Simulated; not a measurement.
The numbers below are computed, except where a source is named.
All-electron atom: Ti3+ in [Ne] 3s1 3p6 3d1 4s1 (not the ground configuration). Code: a radial shooting solver on a logarithmic mesh with Libxc functionals. Model: non-relativistic Kohn-Sham, r2SCAN, spin-polarised, spherical densities, point nucleus; open shells are filled with parallel spins first; meta-GGA in the generalised Kohn-Sham scheme.

Local quantities along the radius. ELF = 1/(1 + alpha^2) is the electron localisation function; alpha = (tau - tau_W)/tau_unif compares the Pauli kinetic energy density with that of the uniform gas (summed over spins); r v_xc is r times the local exchange-correlation potential of spin up (hartree bohr, multiplicative part alone).

r (bohr)    ELF    alpha    r v_xc
0.00229   1.000  0.01337  -0.08113
0.002958  1.000  0.01391  -0.09507
0.003852  1.000  0.01466   -0.1133
0.004976  1.000  0.01567   -0.1355
0.006428  1.000  0.01707   -0.1632
0.00837   1.000  0.01916   -0.1983
0.01081   1.000  0.02217   -0.2397
0.01397   0.999  0.02677   -0.2887
0.01819   0.999  0.03447   -0.3472
0.02349   0.998  0.04739   -0.4108
0.03035   0.995  0.07144   -0.4792
0.03951   0.985   0.1228   -0.5532
0.05104   0.947   0.2368   -0.6292
0.06646   0.785   0.5234   -0.6678
0.08585   0.448    1.111   -0.5255
0.1109    0.269    1.647   -0.6069
0.1444    0.390    1.250   -0.7172
0.1865    0.678   0.6893   -0.9416
0.241     0.827   0.4575    -1.008
0.3138    0.816   0.4742    -1.053
0.4053    0.487    1.027   -0.6954
0.5236    0.129    2.598   -0.7461
0.6817    0.387    1.259    -1.053
0.8806    0.766   0.5533    -1.171
1.138     0.756   0.5680    -1.173
1.481     0.435    1.139   -0.7975
1.913     0.165    2.247   -0.7544
2.472     0.487    1.027   -0.9244
3.218     0.892   0.3483   -0.6046
4.157     0.960   0.2030   -0.3945
5.37      0.936   0.2622    0.2353
6.993     0.571   0.8673    0.4911

On this mesh the ELF has minima near r = 0.11, 0.52, 1.9 bohr, which separate the shells, and maxima near 0.27 (0.84), 1.0 (0.79), 4.2 (0.96).

Cost: the run behind this took 0.13 s (wall time) on one thread of AMD EPYC 7R43. The host was shared with other jobs.
